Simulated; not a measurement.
All-electron atom: At42+ in [Kr] 4d6 4f1 (not the ground configuration).

Calculated with a radial shooting solver on a logarithmic mesh with Libxc functionals: Dirac Kohn-Sham, PBE, spin-unpolarised, spherical densities, point nucleus; open shells fill j = l - 1/2 first.

Energy parts (hartree):
| part | energy |
|---|---|
| total | -21805.2660 |
| kinetic | 25961.5368 |
| electron-nucleus | -52419.3240 |
| Hartree | 4990.4932 |
| exchange-correlation | -337.9720 |

Orbitals (lengths in bohr, moments of r in powers of bohr; <r^-3> diverges for s and p1/2; r(max) is where P^2 peaks; r(90%) holds 90 % of the orbital's charge):
orbital  occ.  eigenvalue (hartree)  r(90%)  <r^-3>       <r^4>    r(max)
1s1/2       2             -3588.913  0.0281       -   2.949e-07  0.009289
2s1/2       2             -707.2658  0.1000       -  0.00004155   0.05452
2p1/2       2             -682.7169  0.0872       -  0.00002431   0.03964
2p3/2       4             -587.1256  0.0995   26580  0.00004093   0.04771
3s1/2       2             -223.9187   0.241       -    0.001437    0.1530
3p1/2       2             -213.0115   0.233       -    0.001233    0.1423
3p3/2       4             -191.0472   0.255    6516    0.001782    0.1582
3d3/2       4             -173.6112   0.229    1146    0.001140    0.1224
3d5/2       6             -168.9769   0.236   921.5    0.001270    0.1267
4s1/2       2             -97.89695   0.479       -     0.02297    0.3300
4p1/2       2             -93.09182   0.479       -     0.02275    0.3252
4p3/2       4             -86.34402   0.513    2059     0.03013    0.3518
4d3/2       4             -78.76018   0.508   354.4     0.02830    0.3355
4d5/2       2             -77.36515   0.518   281.5     0.03048    0.3428
4f5/2       1             -68.27780   0.485   74.26     0.02274    0.2814
4f7/2       0             -67.86818   0.489   70.75     0.02345    0.2842

The highest occupied level is 4f5/2 at -1857.9 eV. The density falls to 0.001 e/bohr^3 at r = 0.98 bohr.

The run behind this needed 0.13 s (wall time) on one thread (processor not recorded).
